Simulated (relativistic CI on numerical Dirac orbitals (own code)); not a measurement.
A reference radial Dirac CI calculation of Rf IV gave the lowest total energy -38588.86633 Ha in 28 SCF steps, from this input:

```
atom Rf  Z=104  charge=3  electrons=101
nucleus A=267  rms_radius_fm=5.9532
hamiltonian dirac-coulomb  breit=on  qed=on  c_scale=1
orbitals kli  potential=per-configuration
slater_scale 1
correlation none
mixing on
grid step=0.0125 r_max=80.9
scf mixing=0.4 start=green max_iterations=150 tolerance=2e-08 node_fill=0.05
configurations
  [Rn] 5f14 7s
  [Rn] 5f14 6d
end
```

One setting was then changed, and the output read:

```
SCF 1: [Rn] 5f14 7s
 iter      energy (Ha)   residual   last orbital (Ha)
    1    -38605.698075   3.81e+00     -2.05212
    2    -38684.613275   1.40e+00     -1.36768
    3    -38690.064967   4.70e-01     -1.17755
    4    -38691.022200   2.89e-01     -1.15631
    5    -38691.127485   7.53e-02     -1.12810
    6    -38691.087634   2.71e-02     -1.11580
    7    -38691.102619   6.80e-03     -1.11788
    8    -38691.108428   2.20e-03     -1.11873
    9    -38691.107167   1.05e-04     -1.11842
   10    -38691.107100   1.75e-05     -1.11840
   11    -38691.107109   5.96e-07     -1.11840
   12    -38691.107108   2.59e-07     -1.11840
   13    -38691.107109   5.47e-09     -1.11840
SCF 2: [Rn] 5f14 6d
 iter      energy (Ha)   residual   last orbital (Ha)
    1    -38604.268368   3.82e+00     -2.78724
    2    -38684.587215   1.40e+00     -1.45783
    3    -38690.011223   4.74e-01     -1.14880
    4    -38690.974111   2.94e-01     -1.13657
    5    -38691.093584   7.85e-02     -1.08785
    6    -38691.054238   2.73e-02     -1.06714
    7    -38691.071573   3.55e-03     -1.07200
    8    -38691.075072   2.14e-03     -1.07321
    9    -38691.074201   6.53e-04     -1.07283
   10    -38691.073827   2.61e-05     -1.07268
   11    -38691.073812   1.51e-06     -1.07267
   12    -38691.073811   6.49e-08     -1.07267
   13    -38691.073811   2.47e-08     -1.07267
   14    -38691.073811   5.38e-10     -1.07267
orbital energies (Ha): 5d3/2 -7.6633  5d5/2 -7.0009  5f5/2 -1.7958  5f7/2 -1.6889  6s -3.9183  6p1/2 -2.9143  6p3/2 -2.1489  7s -1.1184
configuration averages (Ha): Dirac-Coulomb, Breit, QED
  7s                          -38691.107109   59.428789   42.790204
  6d                          -38691.073811   59.427868   42.788554
levels: no., configuration, term, J, E (cm-1), weight
   1 7s                     2S   1/2              0.0  1.00
   2 6d                     2D   3/2           2041.4  1.00
   3 6d                     2D   5/2           9878.0  1.00
lowest total energy -38588.888115 Ha
end: converged
```

Which setting was changed?
A. Breit term
B. speed of light
C. SCF mixing
D. node fill of the KLI weights

D. The node fill of the KLI weights 0.2.
